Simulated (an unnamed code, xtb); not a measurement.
## Relative energy of two structures of CH6O3Zr

We compare X, a singlet given by its coordinates, with Y, a singlet given by its coordinates. Both are isolated molecules in the gas phase, relaxed with PBE0-D4/def2-SVP.

X (Å):

```xyz
11

C    -1.6536    0.6661    0.3538
O     0.9592   -0.9597    1.5760
O     1.3556    0.9100   -1.0062
O    -0.2495   -1.8611   -1.2607
Zr    0.2532   -0.3948   -0.1216
H    -1.4769    1.5367    1.0107
H    -2.1474    1.0359   -0.5627
H    -2.3673   -0.0008    0.8701
H     1.4279   -1.3015    2.3349
H     2.0100    1.4428   -1.4537
H    -0.3454   -2.6234   -1.8281
```

Close contacts (Å): C1–Zr5 2.23, O2–Zr5 1.92, O3–Zr5 1.92, O4–Zr5 1.92, C1–H6 1.10, C1–H7 1.10, C1–H8 1.10, O2–H9 0.96, O3–H10 0.96, O4–H11 0.96, Zr5–H6 2.83, Zr5–H7 2.83, Zr5–H8 2.83, Zr5–H9 2.87, Zr5–H10 2.87, Zr5–H11 2.87.

Y (Å):

```yaml
atoms:
  - { symbol: C, position_ang: [-2.0194, 0.7332, 0.4105] }
  - { symbol: O, position_ang: [1.7719, -1.3521, 1.1337] }
  - { symbol: O, position_ang: [1.9750, 0.6442, -1.3808] }
  - { symbol: O, position_ang: [-0.8429, 0.1150, 0.0273] }
  - { symbol: Zr, position_ang: [0.8896, -0.5880, -0.3889] }
  - { symbol: H, position_ang: [-1.8293, 1.5256, 1.1565] }
  - { symbol: H, position_ang: [-2.5236, 1.1978, -0.4552] }
  - { symbol: H, position_ang: [-2.7193, 0.0071, 0.8602] }
  - { symbol: H, position_ang: [2.2179, -1.6024, 1.9410] }
  - { symbol: H, position_ang: [2.5197, 1.3341, -1.7558] }
  - { symbol: H, position_ang: [0.5602, -2.0147, -1.5483] }
```

Close contacts (Å): C1–O4 1.38, O2–Zr5 1.92, O3–Zr5 1.92, O4–Zr5 1.92, C1–H6 1.10, C1–H7 1.10, C1–H8 1.10, O2–H9 0.96, O3–H10 0.96, Zr5–H9 2.87, Zr5–H10 2.87, Zr5–H11 1.87.

Estimate E(Y) − E(X) at the level CCSD(T)/def2-SVP + ΔMP2/def2-TZVPP.

Calculated at CCSD(T)/def2-SVP + ΔMP2/def2-TZVPP: E(Y) − E(X) = +0.867 eV, so structure X lies lower.

How the difference moves with the method:

```csv
level,geometry,E(Y) − E(X) (eV),departure from the last row (eV),"job, with rough time for the two"
PBE0-D4/def2-SVP,PBE0-D4/def2-SVP,+0.733,−0.133,"optimisation, 53 s"
HF/def2-SVP,PBE0-D4/def2-SVP,+0.570,−0.297,part of the CCSD(T) run
MP2/def2-SVP,PBE0-D4/def2-SVP,+0.800,−0.066,part of the CCSD(T) run
CCSD(T)/def2-SVP,PBE0-D4/def2-SVP,+0.684,−0.183,single point
CCSD(T)/def2-SVP + ΔMP2/def2-TZVPP,PBE0-D4/def2-SVP,+0.867,,"single point, 44 s"
```

None of the levels shown reverses the order. The largest departure from CCSD(T)/def2-SVP + ΔMP2/def2-TZVPP is that of HF/def2-SVP, 0.297 eV. Levels run at GFN2-xTB geometries aren't shown. The last row adds to CCSD(T) the change of the MP2 difference between the two basis sets, here +0.183 eV, a large step that makes the value less sure.

With thermal terms from frequencies at re-optimised GFN2-xTB minima (ideal gas, soft modes damped towards free rotors, one conformer each, 298.15 K, 1 atm): on the last row, ΔE + ΔZPE = +0.866, ΔH = +0.833, ΔG = +0.911 eV.

The correlated steps freeze 4 core orbitals. Atoms past krypton carry core potentials in the def2 sets and no spin–orbit term is included. Run with the unnamed code, xtb 6.7.1; the last row on 2 threads of Intel(R) Xeon(R) Platinum 8488C (Sapphire Rapids) on a shared host.

Wall times with 11 atoms in the input: unnamed code (10 runs), 0.42 to 29 s each. They ran on 2 threads of Intel Xeon Platinum 8488C (Sapphire Rapids). The machines were shared, and the unnamed code was a development build.
